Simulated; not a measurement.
Reactions of CH5BBrN, SMILES `NCBBr`.

Computed with an electronic-structure code on PBE0-D4/def2-TZVP structures; ΔE is electronic, products minus reactants. CCSD(T)/CBS is the MP2 limit (def2-TZVPP, def2-QZVPP) plus CCSD(T) − MP2 in def2-TZVPP, frozen cores. This one scheme is used for every species. DFT in def2-TZVPP. def2 core potentials past Kr. For Br, Ge, Te outer-core shells are correlated without core-valence functions, which leaves a few kJ/mol of doubt a bond. Scalar relativity is left out up to krypton. Each species was taken in one conformer, which may not be the lowest.

| reaction | r2SCAN-D4 (kJ/mol) |
| --- | --- |
| `NCBBr` + `ClB[TeH]` → `NCB[TeH]` + `ClBBr` | 7 |
| `NCBBr` + `C#CS` → `C#CSCN` + `BBr` | 22 |
| `NCBBr` + `O=COC[SiH3]` → `O=CBBr` + `NCOC[SiH3]` | 124 |
| `NCBBr` + `NBBr` → `BrBBr` + `NBCN` | 25 |
| `NCBBr` + `[CH3][Ge][Cl]` → `CBCN` + `[Cl][Ge][Br]` | -64 |
| `NCBBr` + `CC[SiH2]C` → `CCBCN` + `C[SiH2]Br` | -14 |
| `NCBBr` + `[CH3][Al]([NH2])[OH]` → `NCBO` + `[CH3][Al]([NH2])[Br]` | -100 |
| `NCBBr` + `PS` → `NCSP` + `BBr` | 36 |
| `NCBBr` + `C=COC` → `COBCN` + `C=CBr` | -31 |
| `NCBBr` + `CN[SiH](O)O` → `CNBBr` + `NC[SiH](O)O` | -66 |

Question: Give the CCSD(T)/CBS values in the same order. (An estimate is asked.)

Answer: Computed: 4, 25, 111, 23, -52, -13, -97, 37, -40, -64 kJ/mol.

Largest T1 diagnostic: 0.015, for `O=COC[SiH3]`.

Wall times of runs on species here (3 to 15 atoms): PBE0-D4/def2-TZVPP single point (30 runs), 1 to 8.5 s each on 2 to 4 threads; CCSD(T)/def2-TZVPP single point (30 runs), 4.1 s to 16 min each on 2 to 4 threads, plus one NVIDIA H100 GPU for one of the runs. They ran on various AMD EPYC, Arm Neoverse and Intel Xeon processors (where recorded). Some hosts and some GPUs were shared, so the times are rough. The program was a development build.
